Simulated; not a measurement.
Reaction (redistribution): `[CH3][Ge]([OH])([OH])[Cl]` + `F[Si]S` → `[OH][Ge]([OH])([SH])[Cl]` + `C[Si]F`

Program: an electronic-structure code. Geometries: PBE0-D4/def2-TZVP. ΔE: electronic, gas phase. CCSD(T)/CBS adds triple-zeta CCSD(T) − MP2 to the extrapolated MP2 energy (def2 sets, frozen cores). This one scheme is used for every species. Functionals use def2-TZVPP. B3LYP here is the variant with VWN-RPA as its local correlation; programs differ in this. For Ge outer-core shells are correlated without core-valence functions, which leaves a few kJ/mol of doubt a bond. Scalar relativity is left out up to krypton. Each species was taken in one conformer, which may not be the lowest.

(1) Is it downhill or uphill in electronic energy at CCSD(T)/CBS, and by how much? (Estimate.)

(2) What do these levels give: B3LYP-D4, revPBE, HF/def2-SVP, CCSD(T)/def2-SVP, CCSD/def2-TZVPP, HF/def2-QZVPP? (Best estimate.)

(3) What do rigid-rotor, harmonic-oscillator terms from PBE0-D4/def2-TZVP frequencies (298.15 K, 1 bar) make of the CCSD(T)/CBS value? (Best estimate.)

Largest T1 diagnostic among the species: 0.015.

Results:

(1) The program gave: Uphill: ΔE = +0.74 eV.

(2) The program gave: B3LYP-D4 0.74, revPBE 0.76, HF/def2-SVP 0.71, CCSD(T)/def2-SVP 0.70, CCSD/def2-TZVPP 0.72, HF/def2-QZVPP 0.68 eV.

(3) The program gave: ΔZPE = -0.05 eV, ΔH = +0.71 eV, ΔS = 22 J/(mol·K), ΔG = +0.65 eV. Modes under 50 cm⁻¹ make the entropy rough.

Leaving LDA and LC-ωPBE aside and taking each functional with its dispersion term where it has one, the values, not all of them listed here, spread over 0.04 eV, from B97M-V to PBE-D4. At CCSD(T), def2-SVP lies −0.04 eV from the extrapolated value and def2-TZVPP −0.01 eV. In def2-TZVPP, CCSD(T) changes the Hartree–Fock value by +0.04 eV (the triples alone add +0.01 eV) and MP2 changes it by +0.06 eV.

Wall-clock times of runs on species here (4 to 10 atoms): LC-wPBE/def2-TZVPP single point (3 runs), 1.1 to 3.1 s each on 2 to 4 threads; B3LYP-D4/def2-TZVPP single point (4 runs), 1.4 to 6.5 s each on 2 to 4 threads; MP2/def2-QZVPP single point (2 runs), 23 to 27 s each on 4 threads; CCSD(T)/def2-TZVPP single point (4 runs), 3.4 s to 5.1 min each on 2 to 4 threads. They ran on various AMD EPYC and Arm Neoverse processors (where recorded). Some hosts were shared, and the program was a development build.
